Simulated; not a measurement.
`NC#C[SiH2][SiH3]` + `[SiH3][SiH2][GeH2][SiH2][SiH3]` → `[SiH3][SiH2][SiH2][GeH2][SiH2][SiH3]` + `NC#C[SiH3]`  (redistribution)

Isolated molecules relaxed with PBE0-D4/def2-TZVP; ΔE leaves out vibrations. CCSD(T)/CBS is the MP2 limit (def2-TZVPP, def2-QZVPP) plus CCSD(T) − MP2 in def2-TZVPP, frozen cores. DFT in def2-TZVPP. For Ge outer-core shells are correlated without core-valence functions, which leaves a few kJ/mol of doubt a bond. Scalar relativity is left out up to krypton. Each species was taken in one conformer, which may not be the lowest.

```tsv
level	ΔE (eV)
PBE0	-0.03
RPA@PBE/def2-TZVPP	-0.08
```

What does CCSD(T)/CBS give? (An estimate is asked.)

The program gave: -0.09 eV. The listed levels differ from it by 0.06, 0.01 eV.

Largest T1 diagnostic among the species: 0.013.

In def2-TZVPP, CCSD(T) changes the Hartree–Fock value by −0.10 eV (the triples alone add −0.02 eV) and MP2 changes it by −0.10 eV. The D4 term adds −0.09 eV with B3LYP and −0.06 eV with PBE0; it sums over pairs of atoms, weighted by their polarisabilities, and B3LYP, whose exchange is more repulsive, gets the larger term. From BLYP to BHLYP (50 % exact exchange), in def2-TZVPP and without D4, ΔE moves by −0.03 eV.

B3LYP here is the variant with VWN-RPA as its local correlation; programs differ in this.

CCSD(T)/CBS has its own doubt, a few kJ/mol and more with outer-core shells, so smaller differences from it don't rank the levels.

Wall times of runs on species here (9 to 20 atoms): PBE0-D4/def2-TZVPP single point (4 runs), 1.9 to 3.8 s each on 2 to 4 threads, plus one NVIDIA H100 GPU for 2 of the runs; PBE0-D4/def2-TZVP vibrational analysis (2 runs), 2 to 2.7 min each on 2 to 4 threads. The processor was Arm Neoverse V1 (where recorded). Some hosts and some GPUs were shared with other jobs. The program was a development build.
